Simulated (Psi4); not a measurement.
Input for Psi4:
```
memory 2 GB

molecule mol {
0 2
  H     0.000000    0.000000    0.000000
}

set basis 6-311g**
set reference uhf

energy('scf')
print_variables()
```

Give the total energy at the level HF/6-311G** (Psi4 1.11).

-0.4998 Eh
